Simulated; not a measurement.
Polarisabilities and homonuclear dispersion coefficients (atomic units). All-electron calculation, non-relativistic Kohn-Sham, LB94 model potential, spin-polarised, spherical densities, point nucleus; open shells are filled with parallel spins first (spin-orbit coupling, left out, can overturn this in heavy ions). Program: a radial shooting solver on a logarithmic mesh with Libxc functionals. Response by self-consistent Sternheimer equations with the Hartree and adiabatic LDA kernel. For heavy and open-shell atoms this level of theory can miss by tens of per cent. "Uncoupled" leaves out the induced potential. Quadrupole and octupole values are given only where no p, d or f shell is open. The Sternheimer factor gamma scales a distant field gradient at the nucleus by 1 - gamma.

\begin{tabular}{lrrrrrrrrr}
species & configuration & alpha1 (bohr^3) & alpha1, uncoupled & alpha2 (bohr^5) & alpha3 (bohr^7) & C6 & C8 & Sternheimer gamma & recommended alpha1 \\ \hline
Ne & [Ne] & 2.591 & 2.982 & 7.249 & 40.84 & 6.104 & 85.24 & -9.41 & 2.6611 +/- 3e-05 \\
Cd+ & [Kr] 4d10 5s1 & 20.40 & 32.28 & 93.26 & 908.9 & 114.3 & 3055 & -22.7 & - \\
Be & [He] 2s2 & 42.88 & 81.61 & 342.7 & 5040 & 250.3 & 12430 & 0.846 & 37.74 +/- 0.03 \\
La+ & [Xe] 5d2 & 34.30 & 46.03 & - & - & 283.2 & - & - & - \\
Te & [Kr] 4d10 5s2 5p4 & 37.24 & 60.02 & - & - & 401.1 & - & - & 38 +/- 4 \\
In2+ & [Kr] 4d10 5s1 & 12.94 & 20.23 & 42.03 & 298.0 & 59.45 & 1168 & -20.1 & - \\
Yb & [Xe] 4f14 6s2 & 132.4 & 239.7 & 3474 & 56470 & 1786 & 186200 & 65.9 & 139 +/- 6 \\
\end{tabular}

Recommended values: Schwerdtfeger and Nagle, table of static dipole polarisabilities (2023 update), measured or computed.

Beside tabulated values, note that relativity, absent from the non-relativistic runs, is large for the heavy elements.

Timing: 7 timed runs behind this took 0.12 to 1.4 s of wall time each (median 0.91 s), on one thread (processor not recorded).
